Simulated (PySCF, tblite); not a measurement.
Isomers of C3H11FO2Si2. Level: GFN2-xTB in tblite, geometry and Hessian alike; calculated harmonic values, unscaled, isolated species. The method is semi-empirical: single wavenumbers can be off by several per cent or more. Modes of hydrogen on silicon can be 10 to 20 % off. One conformer each.

Electronic energies: PBE0/pcSseg-1 single points on the GFN2-xTB geometries (PySCF, gas phase).

| SMILES | electronic energy, lowest = 0 (kcal/mol) |
| --- | --- |
| CO[SiH2]OC[C@H](F)[SiH3] | 95.2 |
| CO[Si@H](F)OCC[SiH3] | 34.4 |
| CO[Si@@H](CF)O[SiH2]C | 39.1 |
| CC(C)O[SiH2]O[SiH2]F | 0.0 |

**Question.** How do GFN2-xTB zero-point energies change the relative energies?

**Answer.** 
```tsv
SMILES	ZPE (kcal/mol)	of it from modes above 1550 cm⁻¹	electronic (kcal/mol)	with ZPE, lowest = 0 (kcal/mol)	lowest mode (cm⁻¹)	rings
CC(C)O[SiH2]O[SiH2]F	86.3	43.4	0.0	0.0	14i	0
CO[Si@H](F)OCC[SiH3]	85.5	42.7	34.4	33.7	17	0
CO[Si@@H](CF)O[SiH2]C	85.7	43.9	39.1	38.6	15	0
CO[SiH2]OC[C@H](F)[SiH3]	83.9	41.4	95.2	92.8	31	0
```

The zero-point energies span 2.4 kcal/mol, from `CO[SiH2]OC[C@H](F)[SiH3]` to `CC(C)O[SiH2]O[SiH2]F`. Slightly imaginary modes are left out of the zero-point energy: `CC(C)O[SiH2]O[SiH2]F` 14.3i cm⁻¹. The order is unchanged.

**Question.** And how do the electronic energies of GFN2-xTB itself compare?

**Answer.** `CC(C)O[SiH2]O[SiH2]F` 0.0; `CO[Si@H](F)OCC[SiH3]` 55.7; `CO[Si@@H](CF)O[SiH2]C` 65.6; `CO[SiH2]OC[C@H](F)[SiH3]` 93.3 kcal/mol, lowest = 0. Against the energies above, taken from the same isomer `CC(C)O[SiH2]O[SiH2]F`, the largest difference is 26.5 kcal/mol.

Wall time of the runs with 19 atoms in the input: PBE0/pcSseg-1 NMR shielding in PySCF (4 runs), 32 to 65 s each. They ran on one thread of Arm Neoverse N1 or Arm Neoverse V1. The times give a sense of scale. The hosts were shared with other jobs.
